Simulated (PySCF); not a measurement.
Atomic charges against the basis set

Compound: C4H6FGa.
Cartesian coordinates in Å at the PBE0-D3(BJ)/def2-SVP level; atoms count from 1:
```
atom  x, y, z in Å
F1    -3.096    1.182   -0.669
Ga2   -1.454    0.658   -0.340
C3     0.234    1.601   -0.349
C4     1.136    0.663   -0.001
C5     0.769   -0.777    0.306
C6    -0.723   -1.106    0.136
H7     0.537    2.629   -0.554
H8     2.206    0.903    0.085
H9     1.103   -0.989    1.338
H10    1.398   -1.428   -0.326
H11   -1.171   -1.538    1.042
H12   -0.898   -1.826   -0.679
```

PBE0 throughout (PySCF), one geometry, spherical d and f functions. Geometry: PBE0-D3(BJ)/def2-SVP; no solvent, vibrations or thermal averaging. The calculation is non-relativistic, for gallium too. The first 7 of 10 kinds of atom are listed.

Mulliken charges (e):

| basis | functions | F1 | Ga2 | C3 | C4 | C5 | C6 | H7 |
| --- | --- | --- | --- | --- | --- | --- | --- | --- |
| STO-3G | 49 | -0.145 | +0.411 | -0.223 | -0.073 | -0.157 | -0.269 | +0.075 |
| pcSseg-0 | 82 | -0.491 | +1.387 | -0.757 | -0.167 | -0.519 | -0.989 | +0.240 |
| 6-31G | 84 | -0.475 | +0.846 | -0.414 | -0.099 | -0.363 | -0.616 | +0.162 |
| 6-31G* | 114 | -0.450 | +0.446 | -0.184 | -0.116 | -0.378 | -0.446 | +0.177 |
| cc-pVDZ | 127 | -0.381 | +0.556 | -0.130 | -0.057 | -0.045 | -0.221 | +0.018 |
| def2-SVP | 132 | -0.407 | +0.640 | -0.183 | -0.091 | -0.028 | -0.268 | +0.041 |
| aug-cc-pVDZ | 205 | -0.580 | +0.716 | -0.065 | +0.873 | +0.202 | +0.441 | -0.453 |
| def2-TZVP | 239 | -0.397 | +0.625 | -0.301 | -0.145 | -0.100 | -0.461 | +0.137 |
| cc-pVTZ | 277 | -0.357 | +0.326 | -0.167 | -0.095 | -0.153 | -0.216 | +0.125 |
| pcSseg-2 | 327 | -0.525 | +0.720 | -0.281 | -0.028 | +0.047 | -0.223 | +0.052 |

IAO charges (e):

```json
{"basis": "STO-3G", "functions": "49", "F1": "-0.300", "Ga2": "+0.883", "C3": "-0.456", "C4": "-0.110", "C5": "-0.263", "C6": "-0.563", "H7": "+0.134"}
{"basis": "pcSseg-0", "functions": "82", "F1": "-0.485", "Ga2": "+0.987", "C3": "-0.469", "C4": "-0.100", "C5": "-0.278", "C6": "-0.597", "H7": "+0.159"}
{"basis": "6-31G", "functions": "84", "F1": "-0.509", "Ga2": "+0.988", "C3": "-0.471", "C4": "-0.096", "C5": "-0.270", "C6": "-0.591", "H7": "+0.164"}
{"basis": "6-31G*", "functions": "114", "F1": "-0.512", "Ga2": "+0.984", "C3": "-0.462", "C4": "-0.088", "C5": "-0.255", "C6": "-0.570", "H7": "+0.157"}
{"basis": "cc-pVDZ", "functions": "127", "F1": "-0.514", "Ga2": "+0.992", "C3": "-0.467", "C4": "-0.091", "C5": "-0.256", "C6": "-0.573", "H7": "+0.159"}
{"basis": "def2-SVP", "functions": "132", "F1": "-0.512", "Ga2": "+0.993", "C3": "-0.464", "C4": "-0.087", "C5": "-0.252", "C6": "-0.568", "H7": "+0.154"}
{"basis": "aug-cc-pVDZ", "functions": "205", "F1": "-0.533", "Ga2": "+1.013", "C3": "-0.475", "C4": "-0.095", "C5": "-0.262", "C6": "-0.583", "H7": "+0.163"}
{"basis": "def2-TZVP", "functions": "239", "F1": "-0.532", "Ga2": "+1.025", "C3": "-0.479", "C4": "-0.095", "C5": "-0.263", "C6": "-0.588", "H7": "+0.162"}
{"basis": "cc-pVTZ", "functions": "277", "F1": "-0.530", "Ga2": "+1.023", "C3": "-0.479", "C4": "-0.095", "C5": "-0.264", "C6": "-0.588", "H7": "+0.162"}
{"basis": "pcSseg-2", "functions": "327", "F1": "-0.534", "Ga2": "+1.026", "C3": "-0.479", "C4": "-0.095", "C5": "-0.264", "C6": "-0.589", "H7": "+0.163"}
```

Hirshfeld charges (e):

```
      basis  functions      F1     Ga2      C3      C4      C5      C6      H7
     STO-3G         49  -0.135  +0.373  -0.167  -0.020  -0.011  -0.138  +0.024
   pcSseg-0         82  -0.316  +0.570  -0.204  -0.025  -0.056  -0.186  +0.036
      6-31G         84  -0.327  +0.538  -0.206  -0.023  -0.052  -0.187  +0.048
     6-31G*        114  -0.304  +0.480  -0.187  -0.021  -0.054  -0.173  +0.049
    cc-pVDZ        127  -0.303  +0.514  -0.192  -0.025  -0.064  -0.182  +0.043
   def2-SVP        132  -0.305  +0.518  -0.192  -0.024  -0.066  -0.184  +0.043
aug-cc-pVDZ        205  -0.329  +0.562  -0.199  -0.036  -0.082  -0.195  +0.046
  def2-TZVP        239  -0.320  +0.547  -0.196  -0.033  -0.077  -0.190  +0.044
    cc-pVTZ        277  -0.315  +0.540  -0.196  -0.031  -0.075  -0.190  +0.044
   pcSseg-2        327  -0.325  +0.560  -0.200  -0.033  -0.081  -0.196  +0.044
```

ESP-fitted charges (e):

```json
{"basis": "STO-3G", "functions": "49", "F1": "-0.189", "Ga2": "+0.509", "C3": "-0.387", "C4": "+0.053", "C5": "+0.110", "C6": "-0.408", "H7": "+0.111"}
{"basis": "pcSseg-0", "functions": "82", "F1": "-0.480", "Ga2": "+1.071", "C3": "-0.716", "C4": "+0.006", "C5": "+0.093", "C6": "-0.703", "H7": "+0.232"}
{"basis": "6-31G", "functions": "84", "F1": "-0.500", "Ga2": "+0.988", "C3": "-0.625", "C4": "-0.040", "C5": "+0.114", "C6": "-0.622", "H7": "+0.216"}
{"basis": "6-31G*", "functions": "114", "F1": "-0.415", "Ga2": "+0.813", "C3": "-0.554", "C4": "-0.027", "C5": "+0.147", "C6": "-0.568", "H7": "+0.199"}
{"basis": "cc-pVDZ", "functions": "127", "F1": "-0.434", "Ga2": "+0.857", "C3": "-0.555", "C4": "-0.044", "C5": "+0.163", "C6": "-0.551", "H7": "+0.193"}
{"basis": "def2-SVP", "functions": "132", "F1": "-0.441", "Ga2": "+0.880", "C3": "-0.567", "C4": "-0.041", "C5": "+0.177", "C6": "-0.564", "H7": "+0.192"}
{"basis": "aug-cc-pVDZ", "functions": "205", "F1": "-0.465", "Ga2": "+0.915", "C3": "-0.587", "C4": "-0.047", "C5": "+0.165", "C6": "-0.581", "H7": "+0.205"}
{"basis": "def2-TZVP", "functions": "239", "F1": "-0.464", "Ga2": "+0.933", "C3": "-0.599", "C4": "-0.045", "C5": "+0.186", "C6": "-0.603", "H7": "+0.206"}
{"basis": "cc-pVTZ", "functions": "277", "F1": "-0.449", "Ga2": "+0.895", "C3": "-0.573", "C4": "-0.051", "C5": "+0.183", "C6": "-0.577", "H7": "+0.198"}
{"basis": "pcSseg-2", "functions": "327", "F1": "-0.477", "Ga2": "+0.950", "C3": "-0.603", "C4": "-0.046", "C5": "+0.165", "C6": "-0.595", "H7": "+0.208"}
```

Which scheme is steadiest as the basis changes?

Largest range over the bases for any column: Hirshfeld 0.20 e, IAO 0.23 e, ESP-fitted 0.56 e, Mulliken 1.43 e. Hirshfeld charges move least and Mulliken charges most, counted in e. Without the minimal STO-3G basis the ranges are Hirshfeld 0.09, IAO 0.05, ESP-fitted 0.26, Mulliken 1.43 e.

How much do the charges still move between the two largest bases, cc-pVTZ and pcSseg-2?

At most, over all atoms: Mulliken 0.394 e, IAO 0.004 e, Hirshfeld 0.021 e, ESP-fitted 0.054 e.

What do the same runs give for the total energy, the frontier levels and the dipole moment?

| basis | energy (Eh) | HOMO (eV) | LUMO (eV) | μ (D) |
| --- | --- | --- | --- | --- |
| STO-3G | -2154.3200 | -1.69 | 1.13 | 0.79 |
| pcSseg-0 | -2177.4433 | -7.66 | -0.86 | 2.55 |
| 6-31G | -2179.8334 | -7.43 | -0.85 | 3.24 |
| 6-31G* | -2179.9287 | -7.35 | -0.79 | 2.91 |
| cc-pVDZ | -2180.1933 | -7.44 | -0.87 | 2.84 |
| def2-SVP | -2179.7788 | -7.50 | -0.91 | 2.79 |
| aug-cc-pVDZ | -2180.2147 | -7.56 | -1.05 | 2.99 |
| def2-TZVP | -2180.3156 | -7.52 | -0.98 | 2.88 |
| cc-pVTZ | -2180.3420 | -7.50 | -0.96 | 2.83 |
| pcSseg-2 | -2180.3552 | -7.55 | -1.03 | 2.96 |

The dipole is fixed by the density alone, so its range of 2.45 D shows that the density itself changes with the basis, not only its division among atoms.

Time and hardware: 10 timed runs behind this (inputs of 12 atoms) took 7.2 to 67 s of wall time each (median 15 s), on one thread of Arm Neoverse V1. Of these: PBE0/STO-3G NMR shielding, 7.2 s; PBE0/6-31G NMR shielding, 9.7 s; PBE0/def2-SVP NMR shielding, 15 s; PBE0/cc-pVDZ NMR shielding, 16 s; PBE0/def2-TZVP NMR shielding, 38 s; PBE0/pcSseg-2 NMR shielding, 67 s. The times give a sense of scale, and aren't a controlled comparison. The hosts were shared, so the times are rough.
